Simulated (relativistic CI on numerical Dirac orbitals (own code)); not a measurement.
Line list: Forbidden lines, No XIII

These numbers are calculated, not measured: Dirac-Coulomb-Breit CI, separate exchange-only KLI orbitals for each configuration, a model potential for QED, unscaled Slater integrals (own radial code, finite nucleus).

Configuration list (outside the closed core [Xe] 4f14 5d10): 5f4 6s2 6p6, 5f5 6s2 6p5, 5f5 6s 6p6, 5f3 6s2 6p6 6d, 5f3 6s2 6p6 5g, 5f3 6s2 6p6 7s, 5f2 6s2 6p6 6d 7s. Levels of other configurations are missing.

```tsv
λ vac (nm)	Lower	Upper	Type	A (s⁻¹)	E lower (cm⁻¹)	E upper (cm⁻¹)
289.03	5f5 6s2 6p5 7H_3 [1]	5f5 6s2 6p5 7G_2 [23]	M1	1.97e+02	0.0	34598.9
298.64	5f5 6s2 6p5 7H_3 [1]	5f5 6s2 6p5 5G_3 [18]	M1	2.07e+01	0.0	33485.1
305.83	5f5 6s2 6p5 7H_2 [2]	5f5 6s2 6p5 7G_2 [23]	M1	5.92e+01	1901.3	34598.9
316.62	5f5 6s2 6p5 7H_2 [2]	5f5 6s2 6p5 5G_3 [18]	M1	7.49e+01	1901.3	33485.1
341.22	5f5 6s2 6p5 7H_3 [1]	5f5 6s2 6p5 7F_4 [14]	M1	2.43e+01	0.0	29306.8
344.73	5f5 6s2 6p5 7H_2 [2]	5f5 6s2 6p5 3D_1 [16]	M1	9.17e+01	1901.3	30909.8
358.91	5f5 6s2 6p5 7H_4 [3]	5f5 6s2 6p5 7G_4 [25]	M1	7.30e+01	9129.7	36991.9
399.99	5f5 6s2 6p5 7H_4 [3]	5f5 6s2 6p5 5I_4 [20]	M1	9.84e+00	9129.7	34130.6
402.36	5f5 6s2 6p5 7H_3 [1]	5f5 6s2 6p5 7G_2 [12]	M1	1.55e+01	0.0	24853.4
410.04	5f5 6s2 6p5 7G_1 [4]	5f5 6s2 6p5 7G_2 [23]	M1	1.04e+02	10210.8	34598.9
410.59	5f5 6s2 6p5 7H_4 [3]	5f5 6s2 6p5 5G_3 [18]	M1	1.60e+02	9129.7	33485.1
412.75	5f5 6s2 6p5 7G_1 [4]	5f5 6s2 6p5 5D_1 [22]	M1	7.95e+01	10210.8	34438.8
435.67	5f5 6s2 6p5 7H_3 [1]	5f5 6s2 6p5 5H_3 [10]	M1	2.13e+02	0.0	22953.3
435.69	5f5 6s2 6p5 7H_2 [2]	5f5 6s2 6p5 7G_2 [12]	M1	1.59e+02	1901.3	24853.4
455.92	5f5 6s2 6p5 7G_1 [4]	5f5 6s2 6p5 5D_0 [17]	M1	1.14e+02	10210.8	32144.5
475.01	5f5 6s2 6p5 7H_2 [2]	5f5 6s2 6p5 5H_3 [10]	M1	1.65e+02	1901.3	22953.3
483.12	5f5 6s2 6p5 7G_1 [4]	5f5 6s2 6p5 3D_1 [16]	M1	7.82e+01	10210.8	30909.8
495.16	5f5 6s2 6p5 3H_4 [5]	5f5 6s2 6p5 7G_4 [25]	M1	5.54e+01	16796.5	36991.9
495.61	5f5 6s2 6p5 7H_4 [3]	5f5 6s2 6p5 7F_4 [14]	M1	3.91e+01	9129.7	29306.8
519.09	5f5 6s2 6p5 7G_3 [6]	5f5 6s2 6p5 7G_4 [25]	M1	3.64e+01	17727.4	36991.9
522.40	5f5 6s2 6p5 7H_5 [7]	5f5 6s2 6p5 7G_4 [25]	M1	1.07e+01	17849.5	36991.9
532.60	5f5 6s2 6p5 7H_4 [3]	5f5 6s2 6p5 7G_5 [13]	M1	1.32e+01	9129.7	27905.6
564.10	5f5 6s2 6p5 7H_3 [1]	5f5 6s2 6p5 7G_3 [6]	M1	2.97e+01	0.0	17727.4
576.90	5f5 6s2 6p5 3H_4 [5]	5f5 6s2 6p5 5I_4 [20]	M1	4.52e+01	16796.5	34130.6
579.40	5f5 6s2 6p5 7H_2 [2]	5f5 6s2 6p5 7D_2 [8]	M1	6.73e+01	1901.3	19160.6
595.36	5f5 6s2 6p5 7H_3 [1]	5f5 6s2 6p5 3H_4 [5]	M1	2.85e+01	0.0	16796.5
599.21	5f5 6s2 6p5 3H_4 [5]	5f5 6s2 6p5 5G_3 [18]	M1	2.61e+01	16796.5	33485.1
603.35	5f5 6s2 6p5 7H_5 [7]	5f5 6s2 6p5 7G_6 [21]	M1	6.04e+00	17849.5	34423.7
631.87	5f5 6s2 6p5 7H_2 [2]	5f5 6s2 6p5 7G_3 [6]	M1	5.14e+01	1901.3	17727.4
634.61	5f5 6s2 6p5 7G_3 [6]	5f5 6s2 6p5 5G_3 [18]	M1	2.46e+01	17727.4	33485.1
682.94	5f5 6s2 6p5 7G_1 [4]	5f5 6s2 6p5 7G_2 [12]	M1	1.40e+02	10210.8	24853.4
712.32	5f5 6s2 6p5 5H_3 [10]	5f5 6s2 6p5 7G_4 [25]	M1	3.83e+01	22953.3	36991.9
799.34	5f5 6s2 6p5 3H_4 [5]	5f5 6s2 6p5 7F_4 [14]	M1	2.15e+01	16796.5	29306.8
863.60	5f5 6s2 6p5 7G_3 [6]	5f5 6s2 6p5 7F_4 [14]	M1	4.95e+01	17727.4	29306.8
872.80	5f5 6s2 6p5 7H_5 [7]	5f5 6s2 6p5 7F_4 [14]	M1	5.03e+00	17849.5	29306.8
894.68	5f5 6s2 6p5 5H_3 [10]	5f5 6s2 6p5 5I_4 [20]	M1	4.16e+01	22953.3	34130.6
900.17	5f5 6s2 6p5 3H_4 [5]	5f5 6s2 6p5 7G_5 [13]	M1	6.45e+01	16796.5	27905.6
1095.3	5f5 6s2 6p5 7H_3 [1]	5f5 6s2 6p5 7H_4 [3]	M1	5.30e+01	0.0	9129.7
1146.8	5f5 6s2 6p5 7H_4 [3]	5f5 6s2 6p5 7H_5 [7]	M1	6.14e+01	9129.7	17849.5
1158.5	5f5 6s2 6p5 7G_2 [12]	5f5 6s2 6p5 5G_3 [18]	M1	1.23e+01	24853.4	33485.1
1163.1	5f5 6s2 6p5 7H_4 [3]	5f5 6s2 6p5 7G_3 [6]	M1	7.28e+00	9129.7	17727.4
1203.4	5f5 6s2 6p5 7H_2 [2]	5f5 6s2 6p5 7G_1 [4]	M1	2.83e+01	1901.3	10210.8
1466.1	5f5 6s2 6p5 7H_5 [7]	5f5 6s2 6p5 7H_6 [11]	M1	2.91e+01	17849.5	24670.2
1534.2	5f5 6s2 6p5 7G_5 [13]	5f5 6s2 6p5 7G_6 [21]	M1	1.15e+01	27905.6	34423.7
1800.1	5f5 6s2 6p5 7H_6 [11]	5f5 6s2 6p5 7H_7 [15]	M1	1.20e+01	24670.2	30225.5
```

Terms are leading LS components. Brackets give the number of a level in order of energy, since labels repeat. The list gives strong lines, with weight on those to low levels, among the lowest 200 of 2947 levels, so that lines to higher ones, which can be the strongest, are missing. Levels whose partners in the same complex of configurations lie outside the list can be far off, and so can their lines. Rates are taken at the computed energies, electric ones in the length gauge.

At this charge energies of transitions that change n are usually good to better than 1 %, and those within a shell (Δn = 0) to a few per cent. Terms inside the open d or f shell come out 10 to 20 % too wide with unscaled integrals. Levels and lines within the n = 5 or 6 shells can be off by up to 10 % or somewhat more, and those that change n by about 2 %, since core polarisation is missing. The computed lowest level isn't the tabulated ground level, which NIST ASD gives as 5f4 5I4.

LS names give the leading component of a level, which can be under half, so a name can repeat, a term be missing and a line seem to break the LS rules.

Run time: the calculation behind this took 2.1 s of wall time on one thread (processor not recorded).
